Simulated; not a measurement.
Program: an electronic-structure code.

The input (input.yaml):

```yaml
accuracy: low
crystal:
  lattice:
    - [0.0, 5.43, 5.43]
    - [5.43, 0.0, 5.43]
    - [5.43, 5.43, 0.0]
  atoms:
    - { symbol: Si, position: [-0.13983519, 0.04031769, 0.05335447] }
    - { symbol: Si, position: [-0.01757984, 0.15364821, 0.18970317] }
    - { symbol: Si, position: [-0.15233644, 0.07634203, 0.56210434] }
    - { symbol: Si, position: [0.03256074, 0.16471054, 0.6748743] }
    - { symbol: Si, position: [-0.05421615, 0.51004565, 0.08209502] }
    - { symbol: Si, position: [0.07518939, 0.65675357, 0.16731261] }
    - { symbol: Si, position: [-0.0768783, 0.57796378, 0.54747951] }
    - { symbol: Si, position: [0.04186047, 0.7180481, 0.70455701] }
    - { symbol: Si, position: [0.33890641, 0.03355806, 0.10042674] }
    - { symbol: Si, position: [0.49553413, 0.12520243, 0.22432746] }
    - { symbol: Si, position: [0.40051547, 0.02649446, 0.59389362] }
    - { symbol: Si, position: [0.45283754, 0.19981087, 0.72084821] }
    - { symbol: Si, position: [0.44003748, 0.51482272, 0.06946401] }
    - { symbol: Si, position: [0.54966526, 0.68125974, 0.16204545] }
    - { symbol: Si, position: [0.43556912, 0.57209822, 0.54760818] }
    - { symbol: Si, position: [0.57022194, 0.64628079, 0.70283819] }
    - { symbol: Cu, position: [0.05289867, 0.32443009, 0.83808714], spin: 1.0 }
magnetization:
  spin_polarized: true
basis:
  ecutwfc: 420.0
kpoints:
  mp_grid: { grid: [2, 2, 2] }
hamiltonian:
  xc: lda
  pseudopotentials: { kind: paw, paw: { folder: soft_1 } }
scf:
  occupations: { method: fermi_dirac, width: 0.02 }
  lower_state_search: "off"
  max_iter: 69
md:
  timestep: 3.0
  n_steps: 25
  ensemble: nvt_langevin
  temperature: 1260.0
  initial_velocities: maxwell_boltzmann
  seed: 167418
  friction: 0.02
  dt: 0.5
```

Run as:

```bash
$ dft run input.yaml --threads 2 --pin off --max-ram 5120MiB --backend cpu --events-out ev --progress --plain --runs-dir out
```

**Question.** Does this input run?

**Answer.** The input was rejected before any iteration.

```
Error: YAML parse error: error: line 46 column 3: unknown field `dt`, expected one of timestep, n_steps, ensemble, temperature, temperature_schedule, friction, pressure, stress_2d, fix_cell, beads, quantum_up_to, nose_hoover, initial_velocities, initial_site_velocities, seed, constraints, density_extrapolation, masses
  --> <input>:46:3
   |
44 |   seed: 167418
45 |   friction: 0.02
46 |   dt: 0.5
   |   ^ unknown field `dt`, expected one of timestep, n_steps, ensemble, temperature, temperature_schedule, friction, pressure, stress_2d, fix_cell, beads, quantum_up_to, nose_hoover, initial_velocities, initial_site_velocities, seed, constraints, density_extrapolation, masses
47 | checkpoint: { write: ck, compress: false, write_wavefunctions: fals…
```

The LDA dynamics run behind this (17 atoms in its input) lasted 0.03 s of wall time on 2 threads of Arm Neoverse N1. The host was shared, and the program was a development build.
